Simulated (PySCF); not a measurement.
C7H13FOSi.
Geometry (GFN2-xTB, Å), atoms numbered from 1 in this order:
```
atom  x, y, z in Å
C1    -2.7555   -1.1940   -0.6714
C2    -1.4684   -1.3796   -0.4274
C3    -0.4881   -0.3030   -0.1429
C4     0.9270   -0.8352   -0.1309
F5     1.3430   -1.1986   -1.4123
O6     1.7652    0.1409    0.3532
C7     3.0945   -0.2741    0.5914
C8    -0.5820    0.9699   -1.0206
C9    -0.5815    2.0745    0.0549
Si10  -0.7453    0.7830    1.4422
H11   -3.2002   -0.2131   -0.6939
H12   -3.4185   -2.0203   -0.8595
H13   -1.0765   -2.3898   -0.4025
H14    1.0105   -1.7703    0.4566
H15    3.1184   -1.1095    1.3007
H16    3.6114    0.5846    1.0139
H17    3.5816   -0.5793   -0.3390
H18    0.2575    1.0430   -1.7100
H19   -1.4993    0.9692   -1.6051
H20   -1.3893    2.7935   -0.0618
H21    0.3538    2.6282    0.0692
H22    0.2391    0.7094    2.5141
H23   -2.1022    0.5976    1.9641
```

Probes without a nucleus sit at each ring's centroid and 1 Å off its mean plane on both sides; NICS is minus the shielding there, NICSzz its component along the normal. Level: GIAO PBE0/pcSseg-1 (PySCF, non-relativistic, gas phase) on the GFN2-xTB geometry, one conformer.

Ring bond lengths (Å), with Mayer bond orders in brackets: C3–C8 1.549 (0.96), C8–C9 1.542 (0.99), C9–Si10 1.902 (0.95), Si10–C3 1.939 (0.81).

Q: What do the NICS probes read (ppm)?

A: 
| ring | type | NICS(0) | NICS(1), two faces | NICS(1)zz, two faces | rms pucker (Å) | centre to ring atoms, mean (Å) |
| --- | --- | --- | --- | --- | --- | --- |
| C3–C8–C9–Si10 | 4-membered ring with Si; formal bonds all single | -0.1 | 0.0 / -0.8 | 3.2 / -1.4 | 0.06 | 1.22 |

Q: What do they say, and how far can they be read as aromaticity?

A: 
- C3–C8–C9–Si10: mean NICS(1)zz 0.9 ppm, near zero. C3, C8, C9, Si10 have four or more neighbours; no verdict on aromaticity is drawn. The two faces differ by 4.6 ppm, so no symmetry operation interchanges them.

Q: At the second NICS(1) probe listed for ring C3–C8–C9–Si10, 1 Å off the ring, how large is the induced field along the normal in 14.1 T applied along it?

A: NICSzz × B0 = -1.4 ppm × 14.1 T = -20 μT, against the applied field.

Q: Give the inner angles of the rings and the Hirshfeld charges of the ring atoms.

A: 
- C3–C8–C9–Si10: C3 89.7° (-0.080 e), C8 101.2° (-0.073 e), C9 91.3° (-0.166 e), Si10 76.9° (+0.336 e); sum 359.0° against 360° for a flat convex ring.

The PBE0/pcSseg-1 NMR shielding run behind this (23 atoms in its input) took 49 s on one thread of Arm Neoverse V2, with a peak memory of 1 GiB. The host was shared with other jobs.
